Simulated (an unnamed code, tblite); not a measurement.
Cost and result up the ladder for (Me2Al-mu-Cl)2 (C₄H₁₂Al₂Cl₂) (20 atoms). Total charge 0; singlet. Geometry: r2SCAN-D4/def2-SVP.

```
atom   x (Å)   y (Å)   z (Å)
 Al1   0.052   1.500  -0.700
  C2   1.277   1.686  -2.199
  C3  -1.115   2.849   0.075
 Cl4   1.196   0.445   1.043
 Al5  -0.055  -1.499   0.703
  C6  -1.278  -1.699   2.201
  C7   1.118  -2.837  -0.080
 Cl8  -1.208  -0.440  -1.033
  H9   0.746   1.983  -3.120
 H10   1.814   0.749  -2.419
 H11   2.038   2.461  -2.004
 H12  -1.831   3.239  -0.669
 H13  -1.703   2.457   0.921
 H14  -0.539   3.714   0.449
 H15  -0.747  -2.007   3.118
 H16  -2.041  -2.471   1.999
 H17  -1.814  -0.763   2.432
 H18   1.849  -3.213   0.657
 H19   0.550  -3.712  -0.441
 H20   1.690  -2.443  -0.936
```

The unnamed code on 2 threads of AMD EPYC 7R13 on a shared host and a share (18 GiB) of an NVIDIA H100 80GB HBM3; xTB runs through tblite on one thread. Times are rough, summed over both states, and most runs start from the orbitals of an earlier one. PBE0-D4/def2-TZVP serves as the yardstick here, not as an exact answer. The other state is a doublet.

The xTB rows come from tblite.

Raw xTB energies of ions are shifted by several eV.

```json
{"level": "PBE-D4/def2-TZVP", "functions": "344", "vertical IE (eV)": "8.66", "difference from PBE0-D4/def2-TZVP (eV)": "-0.58"}
{"level": "PBE0-D4/def2-TZVP (with forces)", "functions": "344", "vertical IE (eV)": "9.24", "difference from PBE0-D4/def2-TZVP (eV)": "0.00"}
{"level": "GFN1-xTB", "functions": "76", "vertical IE (eV)": "13.35", "difference from PBE0-D4/def2-TZVP (eV)": "4.11"}
{"level": "GFN2-xTB", "functions": "64", "vertical IE (eV)": "12.25", "difference from PBE0-D4/def2-TZVP (eV)": "3.01"}
{"level": "BLYP-D4/def2-TZVP", "functions": "344", "vertical IE (eV)": "8.58", "difference from PBE0-D4/def2-TZVP (eV)": "-0.67"}
```

Problem. Estimate how long each takes.

Solution. PBE-D4/def2-TZVP 4 s; BLYP-D4/def2-TZVP 4.2 s; PBE0-D4/def2-TZVP (with forces) 5.5 s. On shared hardware such times vary by a factor of up to 3.
